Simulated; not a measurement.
Results of a calculation; reference values are marked as such.
All-electron atom: Ra I in [Rn] 6d0.5 7s1.5 (fractional occupations, a model configuration).

Code: a radial shooting solver on a logarithmic mesh with Libxc functionals. Model: scalar-relativistic Kohn-Sham, r2SCAN, spin-unpolarised, spherical densities, finite nucleus; meta-GGA in the generalised Kohn-Sham scheme; Fermi nuclear charge, rms radius 5.7211 fm.

Energy parts (hartree):
| part | energy |
|---|---|
| total | -24965.8945 |
| kinetic | 28833.8098 |
| electron-nucleus | -62764.2620 |
| Hartree | 9401.2689 |
| exchange-correlation | -436.7111 |

Orbitals (lengths in bohr, moments of r in powers of bohr):
| orbital | occ. | eigenvalue (hartree) | <r^4> |
|---|---|---|---|
| 1s | 2 | -3830.817 | 2.477e-07 |
| 2s | 2 | -705.3029 | 0.00003463 |
| 2p | 6 | -594.4368 | 0.00003028 |
| 3s | 2 | -175.4614 | 0.001225 |
| 3p | 6 | -144.1933 | 0.001420 |
| 3d | 10 | -115.0695 | 0.001095 |
| 4s | 2 | -43.34652 | 0.02545 |
| 4p | 6 | -33.07559 | 0.03471 |
| 4d | 10 | -22.03034 | 0.04476 |
| 4f | 14 | -10.11352 | 0.05776 |
| 5s | 2 | -9.04854 | 0.5109 |
| 5p | 6 | -5.98668 | 0.8487 |
| 5d | 10 | -2.59290 | 1.990 |
| 6s | 2 | -1.31292 | 14.78 |
| 6p | 6 | -0.62591 | 38.16 |
| 6d | 0.5 | -0.03787 | 1195 |
| 7s | 1.5 | -0.11816 | 1124 |

The highest occupied level is 6d at -1.030 eV. The density falls to 0.001 e/bohr^3 at r = 5.46 bohr. Summed over all electrons, <r^2> = 111.8 bohr^2, which gives a Langevin (diamagnetic) susceptibility term of -88.5 x 10^-6 cm^3/mol. The electron density at the nucleus is 4.846e+06 e/bohr^3 (large components only).

Time and hardware: the run behind this took 0.14 s of wall time on one thread (processor not recorded).
